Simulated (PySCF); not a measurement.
# NMR problem set

How the numbers were obtained: geometry: GFN2-xTB, σ from GIAO-PBE0/pcSseg-1, in PySCF 2.14.0 with density-fitted response routines (no solvent model, single conformer, non-relativistic, equivalent nuclei averaged).

References, each an isolated molecule treated in the same way: TMS for ¹H (σref 31.72), ¹³C (σref 186.93). Splittings of carbon signals by F and P are missing where no couplings were computed. Where no couplings were computed, multiplicities follow the n + 1 count of equivalent neighbours, and m marks all less simple cases (inequivalent or close neighbours, rings, F or P nearby). Acid and N–H amide carbonyl carbons lie up to 10 ppm further downfield in solution (hydrogen bonding). Shifts are as computed. Against solution values, carbons near 30 ppm lie about +3 ppm off and those near 130 ppm about +5 ppm. Of 1211 compounds with measured shifts, 218 miss one by over three times the rms of a fit or turn the order of signals round; such compounds aren't used in these exercises. Groups on amide-type nitrogens are kept apart (slow C–N rotation). OH and NH positions are gas-phase values without hydrogen bonding to other molecules.

Q: C$_{10}$H$_{9}$F. ¹H NMR (300 MHz, computed): δ 7.48 (m, 1H), 7.38 (m, 1H), 7.37 (m, 1H), 7.25 (d, 1H), 6.36 (m, 1H), 2.98 (m, 2H), 2.60 (m, 2H). ¹³C{¹H} NMR (computed): δ 175.3 (C), 138.5 (C), 136.9 (C), 132.9 (CH), 132.7 (CH), 131.9 (CH), 131.5 (CH), 112.3 (CH), 33.3 (CH2), 29.2 (CH2). What is it?

A: SMILES FC1=Cc2ccccc2CC1. Rings plus π bonds: 6 (2 rings in the answer). 10 carbon signals for 10 carbons: no two carbons are equivalent. Carbon types of the structure: 3 × C, 5 × CH, 2 × CH2, which accounts for all hydrogens. δC 175.3: fully substituted alkene carbon. δC 138.5, 136.9: substituted aromatic carbon. δC 132.9, 132.7, 131.9, 131.5: aromatic CH; the aromatic region. δC 112.3: alkene CH; the olefinic region.

The shifts were computed for this structure.

Q: C$_{5}$H$_{3}$NO. ¹H NMR (300 MHz, computed): δ 5.21 (br, 1H), 4.70 (br, 1H), 1.68 (s, 1H). ¹³C{¹H} NMR (computed): δ 153.4, 80.1, 77.6, 73.0, 70.7. Identify the compound.

A: SMILES O=C(C#CC#C)N. The formula gives 5 degrees of unsaturation (no ring in the answer). 5 carbon signals for 5 carbons: no two carbons are equivalent. Carbon types of the structure: 4 × C, 1 × CH, leaving 2 H on heteroatoms. δC 153.4: amide carbonyl carbon; it is a carbonyl in resonance with an O or N lone pair, the region of acids, esters and amides. δC 80.1: terminal alkyne carbon; the triple bond shields along its axis, which puts it between sp3 and sp2 carbons. δC 77.6, 73.0, 70.7: alkyne carbon; sp carbons lie upfield of alkene carbons because the cylindrical π system leaves one tensor component strongly shielded. δH 1.68: hydrogen on a terminal alkyne carbon; it lies on the axis of the triple bond, in its shielding cone.

The data come from this structure; uniqueness wasn't tested.

Of two timed runs behind this (PBE0/pcSseg-1 NMR shielding; inputs of 10 to 20 atoms), the shorter needed 14 s of wall time and the longer 58 s, on one thread of Arm Neoverse V1 (where recorded). Some hosts were shared with other jobs.
